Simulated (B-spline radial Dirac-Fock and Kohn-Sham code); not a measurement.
## Core and valence levels of Rn²⁺

System: the Rn²⁺ ion, [Xe] 4f14 5d10 6s2 6p4; nuclear rms radius 5.6915 fm (A = 222).

Input of the calculation (task.json; shells as n, l, electrons):

```json
{"items": [{
  "Z": 86,
  "q": 2,
  "cfg": [[1, 0, 2], [2, 0, 2], [2, 1, 6], [3, 0, 2], [3, 1, 6], [3, 2, 10], [4, 0, 2], [4, 1, 6], [4, 2, 10], [4, 3, 14], [5, 0, 2], [5, 1, 6], [5, 2, 10], [6, 0, 2], [6, 1, 4]],
  "A": 222,
  "rrms": 5.6915,
  "do": ["binding"]
}]}
```

Launch: `python xray_run.py task.json out`

Model: relaxed Dirac-Fock hole states (ΔSCF) with Breit and QED corrections and a finite nucleus. Program: a radial B-spline solver. Electron correlation is not included. Energies are counted from the vacuum level. Subshells whose hole state is unreliable or did not converge are left out.

All terms are in eV, carry their sign (relaxation lowers the binding energy) and add up to the binding energy; ⟨r⟩ is the mean radius of the orbital in the initial state.

```
subshell  −ε (Koopmans)  relaxation    Gaunt  retardation  self-energy  vacuum polarisation  binding energy  ⟨r⟩ (bohr)
       K        99099.8      -98.36  -419.89        39.96      -261.10                59.33         98419.8       0.015
      L1        18219.1      -58.73   -49.10         3.69       -40.81                 8.84         18083.0       0.062
      L2        17498.9      -64.09   -83.58         8.40        -2.31                 0.78         17358.1       0.051
      L3        14744.4      -59.19   -54.66        12.52        -3.55                -0.28         14639.2       0.060
      M1         4559.8      -32.72    -9.29         0.65        -9.53                 2.04          4511.0       0.162
      M2         4235.0      -34.14   -16.09         1.35        -0.75                 0.19          4185.6       0.153
      M3         3604.7      -31.44   -10.07         2.45        -0.91                -0.09          3564.7       0.170
      M4         3083.3      -34.88    -7.08         0.66         0.66                -0.10          3042.5       0.148
      M5         2952.4      -33.96    -4.87         0.73         0.31                -0.09          2914.6       0.153
      N1         1144.3      -14.18    -1.95         0.13        -2.44                 0.53          1126.4       0.356
      N2         1000.2      -14.24    -3.52         0.28        -0.14                 0.04           982.7       0.356
      N3          839.7      -12.79    -1.95         0.55        -0.17                -0.03           825.3       0.390
      N4          606.5      -12.87    -0.99         0.07         0.20                -0.03           592.9       0.391
      N5          576.3      -12.42    -0.48         0.09         0.12                -0.03           563.6       0.402
      N6          270.3      -12.79     0.25        -0.09         0.16                -0.02           257.8       0.403
      N7          263.1      -12.56     0.47        -0.09         0.14                -0.02           251.0       0.409
      O1          248.8       -4.59    -0.32         0.01        -0.52                 0.11           243.5       0.776
      O2          194.4       -4.29    -0.59         0.04         0.00                 0.00           189.5       0.819
      O4          79.46       -3.02    -0.02        -0.01         0.06                -0.01           76.46       1.051
      O5          74.77       -2.84     0.05         0.00         0.04                -0.01           72.01       1.085
      P1          46.78       -0.66    -0.03         0.00        -0.09                 0.02           46.01       1.844
    P2,3          29.58       -0.44    -0.04         0.01         0.01                 0.00           29.12       2.324
```

For the deepest level, K (1s), the Breit terms make up -0.386 % of the binding energy, QED -0.205 % and orbital relaxation -0.100 %.

Going to the tabulated ground configuration of the next ion removes an electron from P2,3 (6p), computed at 29.12 eV. NIST lists 29.4 ± 1 eV as the ionisation energy of this species (semi-empirical), +0.28 eV from the computed value, within the stated uncertainty.
